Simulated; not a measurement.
The lutetium ion Lu4+, 67 electrons, occupied as [Xe] 4f13. Method: non-relativistic Kohn-Sham, LDA (Slater exchange, Perdew-Wang correlation), spin-polarised, spherical densities, point nucleus; open shells are filled with parallel spins first (spin-orbit coupling, left out, can overturn this in heavy ions); relativity is left out, which matters for an element this heavy; computed with a radial shooting solver on a logarithmic mesh with Libxc functionals.

Local quantities along the radius. ELF = 1/(1 + alpha^2) is the electron localisation function; alpha = (tau - tau_W)/tau_unif compares the Pauli kinetic energy density with that of the uniform gas (summed over spins); -r V(r) is the screened charge that the Kohn-Sham potential of spin up presents (atomic units).

| r (bohr) | ELF | alpha | -r V(r) |
|---|---|---|---|
| 0.0009349 | 0.999 | 0.02255 | 70.62 |
| 0.001227 | 0.999 | 0.02385 | 70.51 |
| 0.001624 | 0.999 | 0.02572 | 70.34 |
| 0.002148 | 0.999 | 0.02843 | 70.13 |
| 0.00282 | 0.999 | 0.03234 | 69.86 |
| 0.003731 | 0.999 | 0.03853 | 69.49 |
| 0.004897 | 0.998 | 0.04823 | 69.02 |
| 0.006479 | 0.996 | 0.06541 | 68.39 |
| 0.008573 | 0.991 | 0.09768 | 67.58 |
| 0.01125 | 0.975 | 0.1617 | 66.58 |
| 0.01489 | 0.913 | 0.3094 | 65.27 |
| 0.0197 | 0.704 | 0.6488 | 63.63 |
| 0.02586 | 0.408 | 1.204 | 61.67 |
| 0.03421 | 0.339 | 1.397 | 59.21 |
| 0.04527 | 0.541 | 0.9205 | 56.26 |
| 0.05942 | 0.715 | 0.6315 | 52.86 |
| 0.07862 | 0.640 | 0.7496 | 48.82 |
| 0.1032 | 0.393 | 1.244 | 44.39 |
| 0.1365 | 0.460 | 1.084 | 39.39 |
| 0.1807 | 0.702 | 0.6513 | 34.08 |
| 0.2371 | 0.573 | 0.8634 | 28.80 |
| 0.3138 | 0.261 | 1.681 | 23.39 |
| 0.4151 | 0.598 | 0.8206 | 18.19 |
| 0.5449 | 0.713 | 0.6351 | 13.70 |
| 0.721 | 0.464 | 1.074 | 10.16 |
| 0.954 | 0.320 | 1.459 | 7.722 |
| 1.252 | 0.573 | 0.8627 | 6.195 |
| 1.657 | 0.656 | 0.7248 | 5.267 |
| 2.175 | 0.380 | 1.277 | 4.755 |
| 2.877 | 0.045 | 4.628 | 4.404 |
| 3.807 | 0.001 | 36.42 | 4.165 |

On this mesh the ELF has minima near r = 0.030, 0.12, 0.31, 0.95 bohr, which separate the shells, and maxima near 0.059 (0.71), 0.18 (0.70), 0.54 (0.71), 1.4 (0.66).

Run time: the run behind this needed 0.2 s of wall time on one thread (processor not recorded).
